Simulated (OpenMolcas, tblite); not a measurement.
# CH6FNSi (SMILES NC(F)[SiH3]): the dipole moment, rung by rung

CH6FNSi has 10 atoms, charge 0, and is taken as a singlet. SMILES: `NC(F)[SiH3]`. The coordinates come from a PBE0-D4/def2-TZVP relaxation. This is one conformer, not always the lowest.

```xyz
10

N    -0.7093    1.1062   -0.6837
C     0.4555    0.4785   -0.2153
F     1.3098    0.0392   -1.2663
Si    0.0435   -1.0402    0.8587
H    -1.3146    0.4922   -1.2103
H    -0.5336    1.9535   -1.2067
H     1.0509    1.2062    0.3454
H    -0.9423   -1.8721    0.1176
H    -0.5511   -0.5888    2.1424
H     1.2742   -1.8259    1.1211
```

Quantity: the dipole moment, in D. The values are calculated.

```json
{"level": "IPEA1-xTB", "kind": "semi-empirical", "program": "tblite", "value (D)": "1.87"}
{"level": "HF/cc-pVDZ", "kind": "Hartree–Fock", "program": "OpenMolcas", "value (D)": "1.36"}
{"level": "SVWN5/cc-pVDZ", "kind": "LDA", "program": "OpenMolcas", "value (D)": "1.38"}
{"level": "BLYP/cc-pVDZ", "kind": "GGA", "program": "OpenMolcas", "value (D)": "1.32"}
{"level": "r2SCAN/cc-pVDZ", "kind": "meta-GGA", "program": "OpenMolcas", "value (D)": "1.33"}
{"level": "PBE0/cc-pVDZ", "kind": "global hybrid", "program": "OpenMolcas", "value (D)": "1.31"}
```

The values span 1.31 to 1.87 D. Magnitudes only.

Wall time of the runs with 10 atoms in the input: OpenMolcas (5 runs), 16 s to 1.7 min each on one thread of AMD EPYC 7R43 (Zen 3). The hosts were shared, so the times are rough.
